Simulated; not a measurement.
Cu(AsH3)(vinyl) (C₂H₆AsCu) was relaxed with PBE0-D4 (def2-SVP, def2-SVPD) in these states: charge -1 doublet, neutral singlet, neutral triplet. The geometries follow in no particular order.

A:

Cartesian coordinates in Å:
```
Cu 1.2266 -0.7603 -1.2896
As 1.4625 0.3006 0.8790
H 0.4809 -0.1805 1.9293
H 1.1821 1.7882 0.9911
H 2.7023 0.2927 1.7648
C -0.5744 0.0294 -1.1347
C -1.6218 -0.6146 -0.6158
H -0.6913 0.9535 -1.7232
H -1.5114 -1.5242 -0.0108
H -2.6555 -0.2848 -0.7901
```

B:

Cartesian coordinates in Å:
```
Cu -0.288 0.232 -0.152
As -0.726 1.678 1.707
H -1.088 2.228 3.493
H -1.861 2.588 1.256
H 0.324 2.777 1.635
C 0.038 -1.230 -1.372
C 1.120 -2.031 -1.454
H -0.719 -1.473 -2.144
H 1.971 -1.934 -0.766
H 1.230 -2.834 -2.203
```

C:

```xyz
10

Cu   -0.317   -0.162    0.062
As   -1.723    0.936    1.547
H    -1.324    1.098    2.997
H    -3.121    0.421    1.803
H    -2.107    2.379    1.306
C     0.836   -1.067   -1.154
C     2.054   -0.650   -1.538
H     0.517   -2.022   -1.607
H     2.505    0.281   -1.170
H     2.680   -1.213   -2.246
```

Question: Judge from the bond lengths which geometry belongs to which state (an estimate).

Answer: A is the neutral triplet (As2–H3 1.516 Å, Cu1–As2 2.426 Å, Cu1–C6 1.973 Å); B is the charge -1 doublet (As2–H3 1.904 Å, Cu1–As2 2.396 Å, Cu1–C6 1.932 Å); C is the neutral singlet (As2–H3 1.512 Å, Cu1–As2 2.321 Å, Cu1–C6 1.905 Å).

At PBE0-D4/def2-SVPD the highest occupied level of the relaxed charge -1 doublet lies above zero (up to 0.64 eV). Energy differences put its binding near zero (-0.04 eV; each at its own geometry, to the charge 0 singlet, at PBE0-D4/def2-TZVPD), which leaves it undecided. At PBE0-D4/def2-TZVP a singlet lies 2.55 eV below the neutral triplet.

Wall-clock times with 10 atoms in the input: PBE0-D4/def2-SVP relaxation (2 runs), 9 to 95 s each; PBE0-D4/def2-SVPD relaxation, 97 s. They ran on 4 threads of Arm Neoverse V2. Launch command: `dft run in.yaml --threads 4 --pin off --events-out ev --progress --plain --max-ram 3916MiB`. The times give a sense of scale, and aren't a controlled comparison. The hosts were shared, and the program was a development build.
